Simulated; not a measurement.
Am2+, configuration [Rn] 5f6 7s1 (not the ground configuration). Method: Dirac Kohn-Sham, PBE, spin-unpolarised, spherical densities, point nucleus; open shells fill j = l - 1/2 first; computed with a radial shooting solver on a logarithmic mesh with Libxc functionals.

Normalised radial functions P(r) = r R(r) (large component), r in bohr:

| r | 6s1/2 |
|---|---|
| 0.001863 | 0.1056 |
| 0.002545 | 0.1208 |
| 0.003476 | 0.1330 |
| 0.004787 | 0.1380 |
| 0.00654 | 0.1293 |
| 0.008935 | 0.0998 |
| 0.01221 | 0.0432 |
| 0.01681 | -0.0429 |
| 0.02297 | -0.1375 |
| 0.03137 | -0.2013 |
| 0.04286 | -0.1740 |
| 0.05903 | -0.0127 |
| 0.08064 | 0.2063 |
| 0.1102 | 0.2799 |
| 0.1505 | 0.0349 |
| 0.2073 | -0.3428 |
| 0.2831 | -0.2971 |
| 0.3868 | 0.2597 |
| 0.5285 | 0.5742 |
| 0.722 | 0.0390 |
| 0.9942 | -0.8047 |
| 1.358 | -1.0172 |
| 1.856 | -0.6376 |
| 2.535 | -0.2229 |
| 3.491 | -0.0389 |
| 4.769 | -0.0031 |
| 6.516 | -0.0001 |
| 8.901 | 0.0000 |

6s1/2: eigenvalue -68.775 eV, 5 radial nodes at r = 0.0145, 0.0601, 0.155, 0.340, 0.732 bohr, <r> = 1.37 bohr, 90 % of the charge inside 1.95 bohr.

Run time: the run behind this took 0.28 s of wall time on one thread (processor not recorded).
